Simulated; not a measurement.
Cost and result for the atomization energy of CH$_{7}$AlOSSi (12 atoms, 12 bonds).

```
atom    x (Å)    y (Å)    z (Å)
  O1   1.2470   0.3912   0.1326
  C2   0.8681  -1.0311   0.1322
 Si3  -0.9628  -0.9117   0.7463
 Al4  -0.4457   1.4400   0.2834
  S5  -0.8892   2.1727  -1.7651
  H6   1.9749   0.5884  -0.4670
  H7   0.9375  -1.4134  -0.8882
  H8   1.5706  -1.5666   0.7716
  H9  -1.0529  -1.4910   2.1159
 H10  -1.8070  -1.7509  -0.1503
 H11  -0.1689   2.5961   1.3301
 H12  -1.2715   0.9763  -2.2415
```

Charge 0, multiplicity 1. The bonds changed during the relaxation, so this is another structure than the one it started from. Geometry: relaxed with PBE0-D4/def2-TZVP. It is one conformer, not always the lowest. Program: an electronic-structure code. All runs use 4 threads of an Arm Neoverse V1 on a shared host. Times are those of one run each, without the atoms' runs, and a repeat can differ threefold. Electronic energies, without spin–orbit coupling; frozen cores. CCSD(T)/CBS adds CCSD(T) − MP2 in def2-TZVPP to the MP2 limit, and its time is that of the two runs behind it. T1 = 0.012. B3LYP takes the VWN-RPA correlation (the form of Gaussian; ORCA's B3LYP/G).

CCSD(T)/CBS is a level of theory with its own doubt, some kJ/mol a heavy atom from the limit and from the frozen cores, so smaller differences don't rank the functionals.

| level | functions | wall time | atomization (kcal/mol) | difference from CCSD(T)/CBS | per bond |
| --- | --- | --- | --- | --- | --- |
| PBE-D4/def2-TZVPP (with forces) | 286 | 3.8 s | 937.1 | 3.5 | 0.3 |
| PBE0-D4/def2-TZVPP | 286 | 4.8 s | 925.8 | -7.8 | -0.6 |
| r2SCAN-D4/def2-TZVPP (with forces) | 286 | 7.5 s | 934.0 | 0.4 | 0.0 |
| B3LYP-D4/def2-TZVPP (with forces) | 286 | 7.5 s | 926.2 | -7.4 | -0.6 |
| B2PLYP/def2-TZVPP | 286 | 8 s | 914.8 | -18.8 | -1.6 |
| ωB97X-V/def2-TZVPP | 286 | 12 s | 937.5 | 3.9 | 0.3 |
| ωB97M-V/def2-TZVPP (with forces) | 286 | 18 s | 934.7 | 1.1 | 0.1 |
| MP2/def2-QZVPP | 534 | 33 s | 929.9 | -3.7 | -0.3 |
| CCSD(T)/def2-TZVPP | 286 | 4 min | 907.2 | -26.4 | -2.2 |
| CCSD(T)/CBS(def2) | – | 4.5 min | 933.6 | 0.0 | 0.0 |

The D4 term adds +11.5 kcal/mol with B3LYP and +6.1 kcal/mol with PBE0; it sums over pairs of atoms, weighted by their polarisabilities, and B3LYP, whose exchange is more repulsive, gets the larger term. From PBE to PBE0 (25 % exact exchange), in def2-TZVPP and without D4, the atomization energy moves by −10.3 kcal/mol: exact exchange takes away binding that semilocal exchange gives to molecules. In def2-TZVPP, CCSD(T) changes the Hartree–Fock value by +232.1 kcal/mol (the triples alone add +13.2 kcal/mol) and MP2 changes it by +239.2 kcal/mol; breaking electron pairs costs correlation energy, which Hartree–Fock lacks.
